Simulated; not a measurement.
Db2+, configuration [Hg] 5f14 6p4 6d4 7s1 (not the ground configuration). Calculated with a radial shooting solver on a logarithmic mesh with Libxc functionals: scalar-relativistic Kohn-Sham, r2SCAN, spin-polarised, spherical densities, finite nucleus; open shells are filled with parallel spins first (spin-orbit coupling, left out, can overturn this in heavy ions); meta-GGA in the generalised Kohn-Sham scheme; Fermi nuclear charge, rms radius 5.96 fm (estimated from 0.836 A^(1/3) + 0.57 fm).

Normalised radial functions P(r) = r R(r), r in bohr:

```
   r/bohr * 6p down, o 7s up (the largest magnitude, 1.01, reaches the edge; | marks zero, & curves that meet)
0.0008922                             *o
 0.001219                             *o
 0.001665                             * o
 0.002275                             * o
 0.003108                             |*o
 0.004246                             |*o
 0.005801                             | &
 0.007925                             |o*
  0.01083                             o  *
  0.01467                            o|   *
  0.02004                           o |    *
  0.02738                          o  |    *
  0.03741                           o |   *
  0.05111                             &
  0.06982                        *    |  o
  0.09539                      *      |  o
   0.1303                           * o
    0.178                         o   |      *
   0.2432                          o  |        *
   0.3323                           * |   o
   0.4539               *             |      o
   0.6202                      *    o |
   0.8472                   o         |             *
    1.157                        o    |                          *
    1.581                             |        o             *
     2.16                             |          *       o
    2.951                             |  *             o
    4.032                             *       o
    5.508                             * o
    7.525                             &
```

6p down: eigenvalue -55.626 eV, 4 radial nodes at r = 0.0497, 0.141, 0.317, 0.694 bohr, <r> = 1.37 bohr, 90 % of the charge inside 1.96 bohr. 7s up: eigenvalue -23.382 eV, 6 radial nodes at r = 0.0118, 0.0505, 0.131, 0.283, 0.585, 1.31 bohr, <r> = 2.61 bohr, 90 % of the charge inside 3.71 bohr.

Run time: the calculation behind this needed 0.43 s (wall time) on one thread of Arm Neoverse N1. The host was shared, so the time is rough.
